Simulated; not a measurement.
**Reading a saddle point**

A first-order saddle point of C2H9BS, singlet, PBE0-D4/def2-TZVP, with one imaginary mode of 733i cm⁻¹:

```tsv
atom	x (Å)	y (Å)	z (Å)
B1	0.0293	-0.1878	0.1683
H2	-0.0778	-1.3257	0.7687
C3	-0.0536	-0.4003	-1.3967
C4	1.1747	0.6501	0.8733
H5	-0.9832	-0.7131	1.0361
S6	-1.7695	0.6463	0.8737
H7	-0.1185	0.5640	-1.9103
H8	0.8528	-0.8983	-1.7572
H9	-0.9035	-1.0068	-1.7208
H10	1.0550	0.7495	1.9558
H11	2.1457	0.1759	0.6990
H12	1.2250	1.6592	0.4533
H13	-2.5762	0.0869	-0.0433
```

Program: an electronic-structure code. Basis: def2-TZVPP and def2-QZVPP. Cores are frozen in the correlated methods. Extrapolation: Hartree–Fock as exp(−7.88 √X), correlation as X^−2.97.

Question: Which contacts change along the imaginary mode, and what lies on either side? (A judgement: the text doesn't fix the answer.)

Answer: By the calculation: The step is C₂H₇B ([CH3][BH][CH3]) + H₂S → C₂H₇BS ([CH3][B]([CH3])[SH]) + H₂, with the molecules in contact on both sides. Shortening one way: B1–S6, H2–H5; lengthening the same way: B1–H2, H5–S6.
```tsv
pair	one side (Å)	saddle (Å)	other side (Å)
B1–S6	2.12	2.10	1.80
H2–H5	2.78	1.13	0.75
B1–H2	1.21	1.29	3.55
H5–S6	1.34	1.58	3.34
```

Question: Which side is lower, and how far does the saddle lie above each? (To be estimated.)

Answer: Computed: The side with B1–S6, H2–H5 short is lower by 0.640 eV; the saddle lies 1.327 eV above it and 0.687 eV above the other (CCSD(T) at an estimated basis limit (MP2 extrapolated from triple and quadruple zeta, plus CCSD(T) − MP2 in triple zeta); electronic energies).

The T1 diagnostic stays at or below 0.012.

Labels in which every atom is bracketed show which atoms are joined, not bond orders.

For scale, one of the runs: CCSD(T)/def2-TZVPP, 261 basis functions, launched by `dft run in.yaml --threads 4 --pin off --events-out ev --progress --plain --max-ram 9574MiB`. The run took 95 s on 4 CPU threads of an Arm Neoverse V2 (shared host), with 6.2 GiB of host memory at its peak.
